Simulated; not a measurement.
Results of a calculation; reference values are marked as such.
Au5+, 74 electrons, occupied as [Xe] 4f14 5d5 6s1 (not the ground configuration).

Level of theory: scalar-relativistic Kohn-Sham, r2SCAN, spin-polarised, spherical densities, finite nucleus; open shells are filled with parallel spins first (spin-orbit coupling, left out, can overturn this in heavy ions); meta-GGA in the generalised Kohn-Sham scheme; Fermi nuclear charge, rms radius 5.4371 fm (a radial shooting solver on a logarithmic mesh with Libxc functionals).

Energy parts (hartree):
part                       energy
total                 -19003.1284
kinetic                21253.0122
electron-nucleus      -47074.4096
Hartree                 7178.7034
exchange-correlation    -360.4344

Orbitals (lengths in bohr, moments of r in powers of bohr; <r^-3> diverges for s and p1/2; r(max) is where P^2 peaks; r(90%) holds 90 % of the orbital's charge):
| orbital | occ. | eigenvalue (hartree) | <r^-3> | r(90%) | r(max) |
|---|---|---|---|---|---|
| 1s up | 1 | -2973.734 | - | 0.0308 | 0.01042 |
| 1s down | 1 | -2973.734 | - | 0.0308 | 0.01042 |
| 2s up | 1 | -528.0614 | - | 0.111 | 0.06016 |
| 2s down | 1 | -528.0334 | - | 0.111 | 0.06015 |
| 2p up | 3 | -456.8755 | 25490 | 0.105 | 0.04981 |
| 2p down | 3 | -456.8533 | 25490 | 0.105 | 0.04981 |
| 3s up | 1 | -127.1667 | - | 0.269 | 0.1695 |
| 3s down | 1 | -127.1620 | - | 0.269 | 0.1695 |
| 3p up | 3 | -106.4277 | 5846 | 0.277 | 0.1689 |
| 3p down | 3 | -106.4208 | 5846 | 0.277 | 0.1689 |
| 3d up | 5 | -84.21584 | 723.8 | 0.260 | 0.1377 |
| 3d down | 5 | -84.19836 | 723.7 | 0.260 | 0.1378 |
| 4s up | 1 | -30.02068 | - | 0.583 | 0.3826 |
| 4s down | 1 | -29.99645 | - | 0.583 | 0.3827 |
| 4p up | 3 | -23.18825 | 1403 | 0.628 | 0.4025 |
| 4p down | 3 | -23.16691 | 1401 | 0.628 | 0.4026 |
| 4d up | 5 | -14.94055 | 152.2 | 0.683 | 0.4102 |
| 4d down | 5 | -14.91466 | 152.2 | 0.682 | 0.4104 |
| 4f up | 7 | -5.80006 | 29.36 | 0.799 | 0.3764 |
| 4f down | 7 | -5.76280 | 29.54 | 0.792 | 0.3764 |
| 5s up | 1 | -6.84123 | - | 1.31 | 0.8480 |
| 5s down | 1 | -6.68544 | - | 1.30 | 0.8429 |
| 5p up | 3 | -4.99314 | 246.3 | 1.50 | 0.9463 |
| 5p down | 3 | -4.79716 | 256.6 | 1.48 | 0.9380 |
| 5d up | 5 | -2.80772 | 18.91 | 1.94 | 1.144 |
| 5d down | 0 | -2.55350 | 20.08 | 1.92 | 1.123 |
| 6s up | 1 | -2.20672 | - | 2.82 | 1.886 |
| 6s down | 0 | -1.93496 | - | 2.96 | 1.918 |

The highest occupied level is 6s up at -60.048 eV. The configuration is held as typed, so some empty levels lie below it. Summed over all electrons, <r^2> = 32.38 bohr^2, which gives a Langevin (diamagnetic) susceptibility term of -25.6 x 10^-6 cm^3/mol. The electron density at the nucleus is 2.301e+06 e/bohr^3 (large components only).

The calculation behind this took 0.2 s on one thread (processor not recorded).
